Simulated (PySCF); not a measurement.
**Indirect couplings**

Geometry (Å), atoms numbered from 1 in this order:
```xyz
15

C     1.9119    0.5373    0.0240
C     1.7536   -0.8709   -0.0639
C     0.5173   -1.4243   -0.0926
N    -0.5805   -0.6203   -0.0369
C    -1.9051   -0.8940   -0.0478
N    -2.6293    0.1976    0.0223
C    -1.7728    1.2317    0.0819
C    -0.4666    0.7711    0.0479
C     0.8182    1.3460    0.0792
H     2.9075    0.9513    0.0465
H     2.6247   -1.5043   -0.1082
H     0.3375   -2.4867   -0.1586
H    -2.3013   -1.8878   -0.1063
H    -2.1219    2.2423    0.1446
H     0.9023    2.4192    0.1460
```

Couplings: B3LYP/pcJ-1 (without the spin–dipole term) in PySCF 2.14, geometry GFN2-xTB; gas phase, one conformer, non-relativistic. Couplings are averaged over pairs made equivalent by symmetry, fast rotation or ring inversion, so a value needn't be that of the named pair in this geometry, while other rotamers aren't included; one pair stands for each set, and the list holds a selection of those of at least 0.8 Hz over up to four bonds, among pairs with at least one H atom (others weren't computed).

Isotopes: $^{13}$C, $^{1}$H, $^{15}$N.

| pair | bonds | J (Hz) |
| --- | --- | --- |
| C1, H10 | 1 | 169.3 |
| C2, H11 | 1 | 170.6 |
| C3, H12 | 1 | ? |
| C5, H13 | 1 | ? |
| C7, H14 | 1 | 198.3 |
| C9, H15 | 1 | ? |
| C1, H11 | 2 | 1.0 |
| C2, H10 | 2 | 2.4 |
| C2, H12 | 2 | ? |
| C3, H11 | 2 | 5.1 |
| N4, H12 | 2 | ? |
| N4, H13 | 2 | -9.6 |
| C8, H14 | 2 | 20.1 |
| C8, H15 | 2 | ? |
| C3, H10 | 3 | 7.9 |
| C3, H13 | 3 | 1.0 |
| N4, H11 | 3 | -4.9 |
| N4, H14 | 3 | -2.6 |
| C5, H12 | 3 | ? |
| C5, H14 | 3 | ? |
| C7, H13 | 3 | 10.5 |
| C8, H12 | 3 | 4.9 |
| C9, H11 | 3 | 7.9 |
| H10, H15 | 3 | 10.1 |
| H11, H12 | 3 | 8.3 |
| C1, H14 | 4 | -0.9 |

Estimate the withheld couplings, with signs.

## Answers


- $^{1}J$(C3,H12) = 184.8 Hz (bond length 1.080 Å, sp2 carbon)
- $^{1}J$(C5,H13) = 216.3 Hz (bond length 1.071 Å, sp2 carbon)
- $^{1}J$(C9,H15) = 170.8 Hz (bond length 1.079 Å, sp2 carbon)
- $^{2}J$(C2,H12) = 2.9 Hz (angle at C3 124°)
- $^{2}J$(N4,H12) = -3.4 Hz (angle at C3 117°)
- $^{2}J$(C8,H15) = 7.3 Hz (angle at C9 119°)
- $^{3}J$(C5,H12) = 2.6 Hz (dihedral angle 0°)
- $^{3}J$(C5,H14) = 12.8 Hz (dihedral angle 180°)

Time and hardware: the B3LYP/pcJ-1 indirect spin-spin coupling run behind this (15 atoms in its input) needed 47 s of wall time on one thread (processor not recorded).
